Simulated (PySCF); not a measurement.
Ranking problems on computed properties.

Species are written as SMILES; each is one conformer at its optimised geometry, gas phase, non-relativistic unless stated. Electronic properties by PySCF.

The conformers computed, where there is a choice (atom-mapped SMILES and torsion angles):
- `[CH3:1][CH2:2][C:3]([F:4])([F:5])[F:6]`: C1–C2–C3–F4 -60°
- `[NH2:1][C:2](=[S:3])[CH2:4][CH2:5][C:6]([F:7])([F:8])[F:9]`: N1–C2–C4–C5 -100°, C2–C4–C5–C6 66°, C4–C5–C6–F7 -73°, H–N1–C2–S3 -5°, H–N1–C2–S3 -172°
- `[NH2:1][SiH:2]([NH2:3])[PH2:4]`: H–N1–Si2–N3 40°, H–N1–Si2–N3 177°, H–N3–Si2–N1 -167°, H–N3–Si2–N1 56°, H–P4–Si2–N1 -54°, H–P4–Si2–N1 39°
- `[CH3:1][O:2][SiH2:3][C@H:4]1[CH2:5][SiH2:6]1`: C1–O2–Si3–C4 179°, O2–Si3–C4–C5 -173°
- `[F:1][CH:2]([F:3])[O:4][c+:5]1[cH:6][cH:7]1`: F1–C2–O4–C5 59°, C2–O4–C5–C6 180°
- `[CH3:1][CH2:2][CH2:3][CH2:4][CH2:5][CH3:6]`: C1–C2–C3–C4 180°, C2–C3–C4–C5 180°, C3–C4–C5–C6 180°

(1) Rank by smallest rotational constant, lowest first (GFN2-xTB).
A. `CO[SiH2][C@H]1C[SiH2]1`
B. `N[SiH](N)P`
C. `CCC#CC(=S)C#N`
D. `NC(=S)CCC(F)(F)F`
E. `CCC(F)(F)F`

(2) Rank by HOMO–LUMO gap, lowest first (PBE0/def2-SVPD at GFN2-xTB geometries).
A. `F[PH](F)(F)F`
B. `CC1=CSC([SiH3])=P1`
C. `CCC#CC(=S)C#N`
D. `CCC(F)(F)F`
E. `N[SiH](N)P`
F. `CCCCCC`
G. `NC(=S)CCC(F)(F)F`
H. `FC(F)O[C+]1C=C1`

(3) Give the two extremes of that set in kcal/mol.

(4) Rank by electronic spatial extent ⟨r²⟩ about the centre of nuclear charge, lowest first (PBE0/def2-SVPD at GFN2-xTB geometries).
A. `CCCCCC`
B. `NC(=S)CCC(F)(F)F`
C. `CCC#CC(C#N)=S`
D. `F[PH](F)(F)F`

(5) Give the two extremes of that set in Å².

(6) Rank by static isotropic polarisability, highest first (PBE0/def2-SVPD at GFN2-xTB geometries).
A. `CCC(F)(F)F`
B. `N[SiH](P)N`
C. `F[PH](F)(F)F`
D. `CCCCCC`

(7) By how much do the two ends of that ranking differ?

(8) Rank by lowest triplet excitation (Tamm–Dancoff), highest first (TDA PBE0/def2-SVPD at GFN2-xTB geometries).
A. `NC(=S)CCC(F)(F)F`
B. `N#CC(=S)C#CCC`
C. `F[PH](F)(F)F`
D. `CCC(F)(F)F`

(9) Rank by HOMO energy, lowest first (PBE0/def2-SVPD at GFN2-xTB geometries).
A. `CCC(F)(F)F`
B. `CCCCCC`
C. `N[SiH](N)P`
D. `CC1=CSC([SiH3])=P1`
E. `F[PH](F)(F)F`
F. `CCC#CC(=S)C#N`
G. `NC(=S)CCC(F)(F)F`

Results:

(1) C (0.651 GHz), D (0.790 GHz), A (0.986 GHz), B (2.209 GHz), E (2.744 GHz).

(2) C (3.41 eV), G (5.11 eV), B (5.36 eV), E (7.02 eV), H (8.56 eV), F (9.46 eV), D (11.05 eV), A (11.48 eV).

(3) `CCC#CC(=S)C#N`: 79 kcal/mol; `F[PH](F)(F)F`: 265 kcal/mol.

(4) D (396 bohr²), A (1119 bohr²), B (1459 bohr²), C (1651 bohr²).

(5) `F[PH](F)(F)F`: 111 Å²; `CCC#CC(=S)C#N`: 462 Å².

(6) D (75.7 au), B (71.5 au), A (40.6 au), C (27.2 au).

(7) By 48.5 au, between `CCCCCC` and `F[PH](F)(F)F`.

(8) D (9.52 eV), C (8.86 eV), A (3.06 eV), B (1.28 eV).

(9) E (-11.33 eV), A (-10.41 eV), B (-8.61 eV), F (-7.28 eV), D (-6.96 eV), C (-6.71 eV), G (-6.35 eV).

Cost: 9 timed runs behind this (inputs of 6 to 20 atoms) took 17 to 85 s of wall time each (median 28 s), on one thread of various Arm Neoverse and Intel Xeon processors (where recorded). Some hosts were shared with other jobs, which can slow a run.
